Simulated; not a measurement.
The same molecule with X = B, Al, Ga. PBE0-D4/def2-TZVP geometries, multiplicity 1. Each molecule was computed in one conformer, which needn't be the lowest.

Scalar relativity is left out up to krypton.

```
 X              molecule  mean X–H bond length / Å  mean X–O bond length / Å  HOMO energy (PBE0/def2-TZVPP) / eV  size of the dipole moment (PBE/def2-TZVPP) / D  LUMO energy (PBE0/def2-TZVPP) / eV
Al  `FC(F)(F)C[O][AlH2]`                     1.579                     1.736                               -8.07                                            1.45                               -0.49
Ga  `FC(F)(F)C[O][GaH2]`                     1.556                     1.801                               -8.54                                            2.01                               -1.47
```

Problem. Give the row for X = B, `BOCC(F)(F)F`. (Best estimate.)

Solution. The calculation gave: 
| X | molecule | mean X–H bond length / Å | mean X–O bond length / Å | HOMO energy (PBE0/def2-TZVPP) / eV | size of the dipole moment (PBE/def2-TZVPP) / D | LUMO energy (PBE0/def2-TZVPP) / eV |
| --- | --- | --- | --- | --- | --- | --- |
| B | `BOCC(F)(F)F` | 1.197 | 1.347 | -9.18 | 1.78 | -0.81 |

From B to Ga the mean X–H bond length isn't monotonic: highest at Al, lowest at B; the mean X–O bond length rises at each step, by 0.454 Å in all; the HOMO energy (PBE0/def2-TZVPP) isn't monotonic: highest at Al, lowest at B; the LUMO energy (PBE0/def2-TZVPP) isn't monotonic: highest at Al, lowest at Ga. Dipoles are sizes alone, and their direction can turn along the series.

Positive LUMOs are unbound, so they and the gaps depend on the basis.

Wall-clock times of runs on species here (11 atoms): PBE0-D4/def2-TZVPP single point (3 runs), 4 to 4.5 s each; PBE0-D4/def2-TZVP relaxation (3 runs), 61 s to 2 min each; PBE0-D4/def2-TZVP vibrational analysis (3 runs), 3.8 to 4.6 min each. They ran on 4 threads of Arm Neoverse V1 or Arm Neoverse V2. The hosts were shared, so the times are rough. The program was a development build.
